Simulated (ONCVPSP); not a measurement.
Transferability test, ONCV potential for protactinium (Pa)

Pa, optimised norm-conserving Vanderbilt (ONCV), made with ONCVPSP 4.0.1 (PBE, scalar-relativistic). Core [Xe] 4f14 5d10, reference 5f2 6s2 6p6 6d1 7s2. Waves: 6s+7s: rc 2.80 bohr, ncon 4, nbas 7, qcut 3.9 1/bohr, 2 projectors; 6p: rc 1.90 bohr, ncon 4, nbas 7, qcut 4.1 1/bohr, 2 projectors, debl 1.8 Ha; 6d: rc 3.50 bohr, ncon 3, nbas 8, qcut 5 1/bohr, 1 projector; 5f: rc 1.30 bohr, ncon 5, nbas 9, qcut 8.3 1/bohr, 2 projectors, debl 0.4 Ha. Local part: polynomial inside 1.15 bohr (lpopt 1, dvloc0 3 Ha). Core correction: Teter function fitted to the true core (icmod 2), fcfact 0.75.

Energies are relative to the spin-unpolarised reference configuration 5f2 6s2 6p6 6d1 7s2; without spin polarisation the order of configurations can differ from experiment. Not all tests gave a result: 1 of 4 tests not solved or not reliable.

| valence configuration | charge | ΔE all-electron (eV) | error AE − PS (meV) |
| --- | --- | --- | --- |
| 5f2 6s2 6p6 6d1 7s1 | +1 | 6.589 | -4.8 |
| 5f2 6s2 6p6 6d1 7s0 | +2 | 18.414 | -16 |
| 5f2 6s2 6p6 6d1.5 7s1.5 | 0 | 0.914 | -4.5 |

Note: ghosts flagged at negative energy: s at -64.6 eV; GHOST(+) flagged for p at 69.8 eV, f at 189.4 eV. A true bound ghost makes a file unfit for plane-wave use.

Cost: the ONCVPSP run behind this needed 9.2 s (wall time) on one thread (processor not recorded).
